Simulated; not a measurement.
Calculated with an electronic-structure code (gas phase, PBE0-D4/def2-TZVP geometries, no zero-point term in ΔE). CCSD(T)/CBS adds triple-zeta CCSD(T) − MP2 to the extrapolated MP2 energy (def2 sets, frozen cores). This one scheme is used for every species. DFT in def2-TZVPP. B3LYP here is the variant with VWN-RPA as its local correlation; programs differ in this. For Se outer-core shells are correlated without core-valence functions, which leaves a few kJ/mol of doubt a bond. Scalar relativity is left out up to krypton. Each species was taken in one conformer, which may not be the lowest.

Reaction (substitution at a C–Al bond): `[CH3][AlH][Cl]` + `Cl[SiH2][SeH]` → `C[Se][SiH2]Cl` + `[AlH2][Cl]`

Q: Is it downhill or uphill in electronic energy at CCSD(T)/CBS, and by how much? (An estimate is asked.)

A: The calculation gave: Uphill: ΔE = +0.48 eV.

Q: What do these levels give: B97M-V, B3LYP-D4, r2SCANh-D4, CAM-B3LYP-D4, ωB97X-V, PBE, PBE0, B3LYP, BHLYP, MP2/def2-SVP, CCSD/def2-SVP, HF/CBS(def2)? (Estimate.)

A: The calculation gave: B97M-V 0.46, B3LYP-D4 0.46, r2SCANh-D4 0.52, CAM-B3LYP-D4 0.50, ωB97X-V 0.47, PBE 0.50, PBE0 0.52, B3LYP 0.51, BHLYP 0.51, MP2/def2-SVP 0.48, CCSD/def2-SVP 0.50, HF/CBS(def2) 0.48 eV.

Largest T1 diagnostic among the species: 0.009.

Leaving LDA and LC-ωPBE aside and taking each functional with its dispersion term where it has one, the values, not all of them listed here, spread over 0.10 eV, from revPBE-D4 to r2SCAN0-D4. The D4 term adds −0.05 eV with B3LYP and −0.03 eV with PBE0; it sums over pairs of atoms, weighted by their polarisabilities, and B3LYP, whose exchange is more repulsive, gets the larger term.

Wall-clock times of runs on species here (4 to 9 atoms): LC-wPBE/def2-TZVPP single point, 0.55 s on 4 threads; PBE0-D4/def2-TZVPP single point (4 runs), 0.5 to 2.4 s each on 2 to 4 threads; B97M-V/def2-TZVPP single point (4 runs), 1.6 to 5.5 s each on 2 to 4 threads; PBE0-D4/def2-TZVP vibrational analysis (4 runs), 2.9 to 97 s each on 2 to 4 threads. The processor was Arm Neoverse V1 (where recorded). Some hosts were shared with other jobs. The program was a development build.
